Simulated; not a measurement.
A set of 12 reactions (redistribution), with CCSD(T)/CBS values in kJ/mol:

```csv
reaction,ΔE
`CBC` + `B[N]([GeH3])C=C` → `BB(C)C` + `C=C[NH][GeH3]`,164.0
`[AlH2][O][SiH2]S` + `O[SiH2]O[SiH](F)F` → `O[SiH2][O][AlH2]` + `F[SiH](F)O[SiH2]S`,4.2
`[CH3][Al]([OH])[O][SiH3]` + `C[SiH](F)Cl` → `F[SiH]([SiH3])Cl` + `C[O][Al]([CH3])[OH]`,236.2
`[CH3][Ta](=[S])([Cl])[Cl]` + `FB(Cl)CCl` → `[S]=[Ta]([Cl])([Cl])[Cl]` + `CCB(F)Cl`,-192.1
`[SiH3][SiH2][SnH3]` + `FC[SiH2]I` → `[SiH3]C[SiH2]I` + `F[SiH2][SnH3]`,-233.4
`O[SiH](F)[SiH2]F` + `[BH2][GaH][OH]` → `O[Si](O)(F)[SiH2]F` + `[BH2][GaH2]`,-54.7
`C=C[Se][GeH3]` + `[CH3][Sn]([CH3])([CH3])[I]` → `C=C[Se][Sn]([CH3])([CH3])[CH3]` + `[GeH3][I]`,18.7
`C[O][Ga]([SH])[O][SiH3]` + `[ZnH][Br]` → `C[O][Ga]([SH])[Br]` + `[SiH3][O][ZnH]`,23.8
`C[SiH](N)O[SiH3]` + `CN[BH][AlH2]` → `C[SiH]([AlH2])O[SiH3]` + `CNBN`,-29.6
`F[SiH]1[AlH][SiH2]1` + `FB(F)C[SiH3]` → `[SiH3]C[SiH]1[AlH][SiH2]1` + `FB(F)F`,5.9
`N[SiH](F)CF` + `[AlH2][NH]CS` → `FC[SiH](F)S` + `NC[NH][AlH2]`,21.2
`N#[C][In]([F])[Cl]` + `C=[CH][SnH2][CH3]` → `C=[CH][In]([F])[Cl]` + `[CH3][SnH2][C]#N`,-31.8
```

Calculated with an electronic-structure code (gas phase, PBE0-D4/def2-TZVP geometries, no zero-point term in ΔE). CBS: MP2 limit from def2 TZ/QZ plus the TZ coupled-cluster correction, frozen cores. This one scheme is used for every species. DFT in def2-TZVPP. B3LYP here is the variant with VWN-RPA as its local correlation; programs differ in this. Elements past krypton have def2 core potentials. For Br, Ga, Ge, I, In, Se, Sn, Ta outer-core shells are correlated without core-valence functions, which leaves a few kJ/mol of doubt a bond. Scalar relativity is left out up to krypton. Each species was taken in one conformer, which may not be the lowest. Close contacts that the SMILES don't draw, and that count in the energies: H···Al 1.93 Å in `F[SiH]1[AlH][SiH2]1`.

(1) Give the mean, mean absolute and largest difference (level minus CCSD(T)/CBS, kJ/mol) for: PBE-D4, PBE0-D4, B3LYP-D4, ωB97X-V, ωB97M-V, B2PLYP, PBE, r2SCAN, PBE0, MP2/def2-TZVPP, MP2/def2-QZVPP, SCS-MP2/def2-QZVPP, HF/CBS(def2), CCSD/CBS(def2). (Best estimate.)

The largest T1 diagnostic in the set is 0.020, for `[CH3][Ta](=[S])([Cl])[Cl]` (customary mark 0.02).

CCSD(T)/CBS is a level of theory with its own doubt, and the functionals carry their triple-zeta basis error, so these figures describe this set and don't rank the functionals.

## Answers

(1) The calculation gave: 
```tsv
level	mean	mean absolute	largest
PBE-D4	-3.0	9.8	-32.5
PBE0-D4	-3.4	7.0	22.1
B3LYP-D4	-1.9	4.3	13.0
ωB97X-V	-1.6	3.9	11.9
ωB97M-V	-0.3	1.6	-6.2
B2PLYP	-1.3	2.7	-5.5
PBE	-2.9	11.1	-32.3
r2SCAN	-2.0	5.2	-11.8
PBE0	-3.3	7.4	21.9
MP2/def2-TZVPP	-1.2	5.2	-13.2
MP2/def2-QZVPP	-0.9	5.3	-16.7
SCS-MP2/def2-QZVPP	-0.4	3.8	-12.1
HF/CBS(def2)	-2.2	8.3	14.4
CCSD/CBS(def2)	-0.4	1.7	-3.5
```

Wall times of runs on species here (3 to 19 atoms): PBE-D4/def2-TZVPP single point (48 runs), 0.45 to 19 s each on 2 to 4 threads, plus one NVIDIA H100 GPU for 5 of the runs; B3LYP-D4/def2-TZVPP single point (48 runs), 0.4 to 31 s each on 2 to 4 threads, plus one NVIDIA H100 GPU for 5 of the runs; B97M-V/def2-TZVPP single point (38 runs), 0.65 to 17 s each on 2 to 4 threads, plus one NVIDIA H100 GPU for 2 of the runs; CCSD(T)/def2-QZVPP single point, 14 s on 4 threads; PBE0-D4/def2-TZVP relaxation (48 runs), 2.3 s to 4.2 min each on 2 to 4 threads, plus one NVIDIA H100 GPU for 6 of the runs; PBE0-D4/def2-TZVP vibrational analysis (36 runs), 5.5 s to 4.2 min each on 2 to 4 threads, plus one NVIDIA H100 GPU for 2 of the runs. They ran on various AMD EPYC, Arm Neoverse and Intel Xeon processors (where recorded). Some hosts and some GPUs were shared, and the program was a development build.
